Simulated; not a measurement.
Species: Cf9+. Configuration: [Hg] 5f7 6p2. All-electron calculation, scalar-relativistic Kohn-Sham, exchange-only LDA, spin-polarised, spherical densities, point nucleus; open shells are filled with parallel spins first (spin-orbit coupling, left out, can overturn this in heavy ions). Program: a radial shooting solver on a logarithmic mesh with Libxc functionals.

Unscreened Slater integrals over Kohn-Sham orbitals (hartree). They are taken over the spin-up orbitals.

\begin{tabular}{lr}
integral & value \\ \hline
F0(5f,5f) & 0.91129 \\
F2(5f,5f) & 0.46817 \\
F4(5f,5f) & 0.31117 \\
F6(5f,5f) & 0.23050 \\
F0(5f,6p) & 0.72259 \\
F2(5f,6p) & 0.32328 \\
G2(5f,6p) & 0.18507 \\
G4(5f,6p) & 0.14468 \\
F0(5f,6s) & 0.80402 \\
G3(5f,6s) & 0.23972 \\
F0(5f,5d) & 1.0167 \\
F2(5f,5d) & 0.50670 \\
F4(5f,5d) & 0.33400 \\
G1(5f,5d) & 0.61768 \\
G3(5f,5d) & 0.38561 \\
G5(5f,5d) & 0.27677 \\
F0(6p,6p) & 0.63845 \\
F2(6p,6p) & 0.35383 \\
F0(6p,6s) & 0.68233 \\
G1(6p,6s) & 0.43175 \\
F0(6p,5d) & 0.76387 \\
F2(6p,5d) & 0.27608 \\
G1(6p,5d) & 0.081392 \\
G3(6p,5d) & 0.080038 \\
F0(6s,6s) & 0.74337 \\
F0(6s,5d) & 0.86391 \\
G2(6s,5d) & 0.15451 \\
F0(5d,5d) & 1.1750 \\
F2(5d,5d) & 0.62274 \\
F4(5d,5d) & 0.42571 \\
\end{tabular}

Derived for the open shells (J is the average intra-shell exchange parameter used in DFT+U). 5f: F4/F2 = 0.665, F6/F2 = 0.492, J = (286 F2 + 195 F4 + 250 F6)/6435 = 0.03919 hartree. 6p: J = F2/5 = 0.07077 hartree.

Time and hardware: the calculation behind this needed 0.35 s (wall time) on one thread (processor not recorded).
